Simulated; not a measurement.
Input (MP2/def2-TZVP):

Input:
```yaml
crystal:
  periodic: [false, false, false]
  atoms:
    - {symbol: Si, position_ang: [-1.17798562, 0.01946742, 0.00247763]}
    - {symbol: C, position_ang: [0.51916963, 0.72496342, 0.00106363]}
    - {symbol: C, position_ang: [0.49492219, -0.74172233, -0.00319655]}
    - {symbol: C, position_ang: [1.73454129, -0.02866507, -0.00364822]}
basis:
  gaussian:
    orbitals: def2-TZVP
magnetization: {spin_polarized: false}
correlation: {method: mp2, electrons: outside_noble_gas}
relax: {f_tol: 0.003, max_steps: 100}
```

Output:

```
Functional definition: HF
these checks for a lower state are left out or cut short: cluster_reference
integrals: 0.10 GiB planned
894 factors; integrals over basis functions are off by at most 3.0e-4 eV
mean field: 0.27 GiB planned
mean field evaluation 1: about -10946.0988 eV, gradient 2.7e1 eV
mean field evaluation 2: about -10946.1005 eV, gradient 2.7e1 eV
mean field evaluation 4: about -10948.4434 eV, gradient 3.4e0 eV
mean field evaluation 8: about -10948.4998 eV, gradient 8.1e-4 eV
mean field evaluation 16: about -10941.9187 eV, gradient 2.0e-2 eV
mean field evaluation 32: about -10948.4961 eV, gradient 6.3e-1 eV
mean field -10948.49979671 eV, -402.3499463693 hartree, gradient 2.1e-6 eV, S^2 0.000000; 3 other end points of the search recorded, 0 dependent functions left out; unrestricted orbitals would lower it
8 core orbitals not correlated
reference -10948.49979671 eV, -402.3499463693 hartree; 8, 8 occupied and 114, 114 virtual orbitals, 894 factors
densities: 0.29 GiB planned
second order -13.85311589 eV of doubles, -0.00000000 eV of singles
the calculation of the forces begins
relax step   1: F+E_penalty+E_count = -10962.35291260 eV  Δ(F+E_penalty+E_count) = +0.000e0 eV  max|allowed force component| = 9.612e-1 eV/Å  Δτ_max = 0.0000 Å  (137 SCF iters, accepted)
these checks for a lower state are left out or cut short: starts, cluster_reference, orbital_swaps, neighbouring_geometries, increment
integrals: 0.10 GiB planned
894 factors; integrals over basis functions are off by at most 3.1e-4 eV
mean field: 0.27 GiB planned
mean field -10948.48159772 eV, -402.3492775687 hartree, gradient 1.0e-6 eV, S^2 0.000000; 0 other end points of the search recorded, 0 dependent functions left out
8 core orbitals not correlated
reference -10948.48159772 eV, -402.3492775687 hartree; 8, 8 occupied and 114, 114 virtual orbitals, 894 factors
densities: 0.29 GiB planned
second order -13.88203112 eV of doubles, -0.00000000 eV of singles
the calculation of the forces begins
relax step   2: F+E_penalty+E_count = -10962.36362883 eV  Δ(F+E_penalty+E_count) = -1.072e-2 eV  max|allowed force component| = 5.872e-1 eV/Å  Δτ_max = 0.0068 Å  (43 SCF iters, accepted)
these checks for a lower state are left out or cut short: starts, cluster_reference, orbital_swaps, neighbouring_geometries, increment
integrals: 0.10 GiB planned
894 factors; integrals over basis functions are off by at most 3.2e-4 eV
mean field: 0.27 GiB planned
mean field -10948.44294665 eV, -402.3478571681 hartree, gradient 9.3e-7 eV, S^2 0.000000; 0 other end points of the search recorded, 0 dependent functions left out; unrestricted orbitals would lower it
8 core orbitals not correlated
reference -10948.44294665 eV, -402.3478571681 hartree; 8, 8 occupied and 114, 114 virtual orbitals, 894 factors
densities: 0.29 GiB planned
second order -13.92780881 eV of doubles, -0.00000000 eV of singles
the calculation of the forces begins
relax step   3: F+E_penalty+E_count = -10962.37075546 eV  Δ(F+E_penalty+E_count) = -7.127e-3 eV  max|allowed force component| = 4.021e-2 eV/Å  Δτ_max = 0.0120 Å  (41 SCF iters, accepted)
these checks for a lower state are left out or cut short: starts, cluster_reference, orbital_swaps, neighbouring_geometries, increment
integrals: 0.10 GiB planned
894 factors; integrals over basis functions are off by at most 3.2e-4 eV
mean field: 0.27 GiB planned
mean field -10948.43892395 eV, -402.3477093368 hartree, gradient 1.2e-6 eV, S^2 0.000000; 0 other end points of the search recorded, 0 dependent functions left out
8 core orbitals not correlated
reference -10948.43892395 eV, -402.3477093368 hartree; 8, 8 occupied and 114, 114 virtual orbitals, 894 factors
densities: 0.29 GiB planned
second order -13.93187188 eV of doubles, -0.00000000 eV of singles
the calculation of the forces begins
mean field evaluation 64: about -10948.4389 eV, gradient 1.2e-6 eV
relax step   4: F+E_penalty+E_count = -10962.37079583 eV  Δ(F+E_penalty+E_count) = -4.038e-5 eV  max|allowed force component| = 5.295e-3 eV/Å  Δτ_max = 0.0007 Å  (35 SCF iters, accepted)
these checks for a lower state are left out or cut short: starts, cluster_reference, orbital_swaps, neighbouring_geometries, increment
integrals: 0.10 GiB planned
894 factors; integrals over basis functions are off by at most 3.2e-4 eV
mean field: 0.27 GiB planned
mean field -10948.43886164 eV, -402.3477070467 hartree, gradient 3.1e-6 eV, S^2 0.000000; 0 other end points of the search recorded, 0 dependent functions left out
8 core orbitals not correlated
reference -10948.43886164 eV, -402.3477070467 hartree; 8, 8 occupied and 114, 114 virtual orbitals, 894 factors
densities: 0.29 GiB planned
second order -13.93193459 eV of doubles, -0.00000000 eV of singles
the calculation of the forces begins
relax step   5: F+E_penalty+E_count = -10962.37079623 eV  Δ(F+E_penalty+E_count) = -3.977e-7 eV  max|allowed force component| = 5.545e-4 eV/Å  Δτ_max = 0.0001 Å  (27 SCF iters, accepted)
these checks for a lower state are left out or cut short: cluster_reference
integrals: 0.10 GiB planned
894 factors; integrals over basis functions are off by at most 3.2e-4 eV
mean field: 0.27 GiB planned
mean field evaluation 96: about -10945.2078 eV, gradient 7.8e0 eV
mean field -10948.43886164 eV, -402.3477070467 hartree, gradient 3.1e-6 eV, S^2 0.000000; 4 other end points of the search recorded, 0 dependent functions left out; unrestricted orbitals would lower it
8 core orbitals not correlated
reference -10948.43886164 eV, -402.3477070467 hartree; 8, 8 occupied and 114, 114 virtual orbitals, 894 factors
densities: 0.29 GiB planned
second order -13.93193459 eV of doubles, -0.00000000 eV of singles
the calculation of the forces begins
Total energy: -10962.37079623 eV, -402.8596961997 hartree
Atom 0 at    -1.177792     0.019464     0.002477 Å, force    -0.000064     0.000001     0.000000 eV/Å
Atom 1 at     0.519991     0.744526     0.001119 Å, force    -0.000248    -0.000162     0.000000 eV/Å
Atom 2 at     0.495096    -0.761301    -0.003254 Å, force    -0.000242     0.000170     0.000001 eV/Å
Atom 3 at     1.733352    -0.028645    -0.003646 Å, force     0.000554    -0.000009    -0.000001 eV/Å
Dipole moment:    -0.874110     0.014446     0.001838 e Å
Checks for a lower state left out: cluster_reference
```
